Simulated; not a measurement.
The gradient vanishes at this geometry of SiCl(OH)3.

```xyz
8

Si    -0.1493    -0.0883     0.1366
Cl    -0.7445    -1.3114     1.6605
O     -0.4772    -0.6967    -1.3321
H      0.1242    -1.3581    -1.6781
O      1.4671     0.0975     0.2232
H      1.8571     0.2255     1.0892
O     -1.0090     1.2731     0.3290
H     -1.0682     1.8586    -0.4283
```
Charge 0, spin multiplicity 1.

Minimum or saddle, according to PBE0/def2-TZVP, restricted?

Minimum. Modes (cm⁻¹): 147, 188, 219, 269, 292, 331, 340, 366, 548, 798, 830, 834 (the lowest ones). Another start of this set ends 1.87 kJ/mol lower at this level (tetrahedral; that end against this one: another conformation, Cl–Si–O–H torsions 54/55° against 42/80/162°; C3).
